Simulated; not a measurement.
All-electron atom: the nickel ion Ni2+ in [Ar] 3d7 4s1 (not the ground configuration). Calculated with a radial shooting solver on a logarithmic mesh with Libxc functionals: non-relativistic Kohn-Sham, PBE, spin-polarised, spherical densities, point nucleus; open shells are filled with parallel spins first.

X-ray form factor f0, the Fourier transform of the density (f0(0) = 26):

sin(theta)/lambda (1/angstrom)  f0 (electrons)
0.05                                    25.655
0.1                                     24.703
0.15                                    23.337
0.2                                     21.760
0.25                                    20.119
0.3                                     18.499
0.4                                     15.492
0.5                                     12.942
0.6                                     10.919
0.8                                      8.297
1                                        6.915
1.25                                     5.898
1.5                                      5.080
2                                        3.593

Run time: the calculation behind this took 0.27 s of wall time on one thread (processor not recorded).
